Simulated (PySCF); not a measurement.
C3H9ClSi, singlet, geometry from GFN2-xTB; PySCF with HF/6-31G, IEF-PCM(n-hexane).

Input for PySCF:
```python
from pyscf import gto, scf, solvent

mol = gto.Mole()
mol.atom = '''
    Si    0.194022    0.191035    0.888394
    Cl    2.040499    0.450952    0.116435
    C    -1.064676    0.042513   -0.541073
    C    -2.493159   -0.060630   -0.009751
    C    -0.756533   -1.148342   -1.449750
    H     0.209489   -1.031075    1.690927
    H    -0.114798    1.352636    1.720670
    H    -1.005421    0.949368   -1.155308
    H    -2.612904   -0.956749    0.595334
    H    -3.204301   -0.110839   -0.833066
    H    -2.743633    0.800575    0.605224
    H     0.247430   -1.074563   -1.862147
    H    -0.832050   -2.082737   -0.896606
    H    -1.462388   -1.188531   -2.278510
'''
mol.basis = '6-31g'
mol.charge = 0
mol.spin = 0
mol.verbose = 4
mol.build()

mf = scf.RHF(mol)
mf = mf.PCM()
mf.with_solvent.method = 'IEF-PCM'
mf.with_solvent.eps = 1.8819
mf.with_solvent.vdw_scale = 1.4
mf.kernel()
```

The log (banner, timings and long lists left out):

```
PySCF version 2.14.0

[INPUT] verbose = 4
[INPUT] num. atoms = 14
[INPUT] num. electrons = 58
[INPUT] charge = 0
[INPUT] spin (= nelec alpha-beta = 2S) = 0
[INPUT] symmetry False subgroup None
[INPUT] Mole.unit = angstrom
[INPUT] Symbol           X                Y                Z      unit          X                Y                Z       unit  Magmom
[...]
nuclear repulsion = 292.742600512442
number of shells = 47
number of NR pGTOs = 194
number of NR cGTOs = 71
basis = 6-31g
ecp = {}

******** <class 'pyscf.solvent._attach_solvent.PCMRHF'> ********
method = PCMRHF
initial guess = minao
damping factor = 0
level_shift factor = 0
DIIS = <class 'pyscf.scf.diis.CDIIS'>
diis_start_cycle = 1
diis_space = 8
diis_damp = 0
SCF conv_tol = 1e-09
SCF conv_tol_grad = None
SCF max_cycles = 50
direct_scf = True
direct_scf_tol = 1e-13
******** <class 'pyscf.solvent.pcm.PCM'> (In testing) ********

WARN: PCM is an experimental feature. It is still in testing.
Features and APIs may be changed in the future.

lebedev_order = 29 (302 grids per sphere)
eps = 1.8819
frozen = False
Set gradient conv threshold to 3.16228e-05
Initial guess from minao.
PCM E_diel = -3.49336987953412e-05
Solvent Energy = -3.49336987953412e-05
init E= -867.844195776547
[...]
PCM E_diel = -0.00187342250626228
Solvent Energy = -0.00187342250626228
cycle= 1 E= -867.122203564559  delta_E= 0.722  |g|= 0.318  |ddm|=    3
[...]
PCM E_diel = -0.0011344500684466
Solvent Energy = -0.0011344500684466
cycle= 2 E= -867.16424323013  delta_E= -0.042  |g|= 0.0893  |ddm|= 0.67
[...]
PCM E_diel = -0.00128371381980301
Solvent Energy = -0.00128371381980301
cycle= 3 E= -867.166974798701  delta_E= -0.00273  |g|= 0.0278  |ddm|= 0.166
[...]
PCM E_diel = -0.00123997563494793
Solvent Energy = -0.00123997563494793
cycle= 4 E= -867.167273113133  delta_E= -0.000298  |g|= 0.00523  |ddm|= 0.0544
[...]
PCM E_diel = -0.00124138156620455
Solvent Energy = -0.00124138156620455
cycle= 5 E= -867.167282131356  delta_E= -9.02e-06  |g|= 0.00107  |ddm|= 0.00921
[...]
PCM E_diel = -0.00124209412380571
Solvent Energy = -0.00124209412380571
cycle= 6 E= -867.167282687235  delta_E= -5.56e-07  |g|= 0.000244  |ddm|= 0.00294
[...]
PCM E_diel = -0.00124195181642216
Solvent Energy = -0.00124195181642216
cycle= 7 E= -867.167282723267  delta_E= -3.6e-08  |g|= 6.53e-05  |ddm|= 0.000747
[...]
PCM E_diel = -0.0012419197262136
Solvent Energy = -0.0012419197262136
cycle= 8 E= -867.167282726898  delta_E= -3.63e-09  |g|= 1.23e-05  |ddm|= 0.00026
[...]
PCM E_diel = -0.00124191238413969
Solvent Energy = -0.00124191238413969
cycle= 9 E= -867.16728272701  delta_E= -1.13e-10  |g|= 3.6e-06  |ddm|= 4.26e-05
[...]
PCM E_diel = -0.00124191473505606
Solvent Energy = -0.00124191473505606
Extra cycle  E= -867.167282727019  delta_E= -8.19e-12  |g|= 1.49e-06  |ddm|= 6.17e-06
converged SCF energy = -867.167282727019
```
